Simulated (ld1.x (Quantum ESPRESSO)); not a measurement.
## Transferability test, RRKJ potential for californium

Cf, norm-conserving RRKJ (Kleinman–Bylander form), made with ld1.x (Quantum ESPRESSO) 7.5 (BLYP, fully relativistic). Core [Xe] 4f14 5d10, reference 5f10 6s2 6p6 6d0 7s2 7p0. Waves: 6p (bound): rc 2.30 bohr; 6d (bound, empty): rc 3.05 bohr; 5f (bound): rc 1.00 bohr; 6s (bound): rc 1.40 bohr. Local part: the s channel. Core correction: a·sin(br)/r model core, default radius (core density twice the valence density).

Open shells are filled in proportion to 2j + 1 (rel_dist='average').

Occupied shells without a wave of their own: 7s. They enter only through the test configuration that unscreens the potential, and ld1.x also counts them in the model core charge.

Energies are relative to the spin-unpolarised reference configuration 5f10 6s2 6p6 6d0 7s2 7p0; without spin polarisation the order of configurations can differ from experiment.

ld1.x takes every shell without a wave as core, so the model core holds the 7s electrons as well and exchange and correlation see them twice. This cancels in the reference configuration, but the file is broken for other ones, and its errors say nothing about a proper core correction.

| valence configuration | charge | ΔE all-electron (eV) | error AE − PS (meV) |
| --- | --- | --- | --- |
| 5f10 6s2 6p6 6d0 7s1 7p0 | +1 | 6.603 | -160 |
| 5f10 6s2 6p6 6d0 7s0 7p0 | +2 | 19.080 | -550 |
| 5f9 6s2 6p6 6d0 7s0 7p0 | +3 | 44.087 | -795 |
| 5f10 6s2 6p6 6d0 7s1.5 7p0 | +0.5 | 2.610 | -54 |
| 5f10 6s2 6p6 6d1 7s1 7p0 | 0 | 3.209 | -64 |
| 5f10 6s1 6p6 6d0 7s2 7p0 | +1 | 61.396 | -20 |
| 5f10 6s2 6p6 6d0 7s0 7p2 | 0 | 6.859 | -164 |

A Bessel basis up to 400 Ry misses an occupied level by 0.88 Ry, so cutoffs and ghosts were not judged.

The calculation behind this took 2.7 s on one thread (processor not recorded).
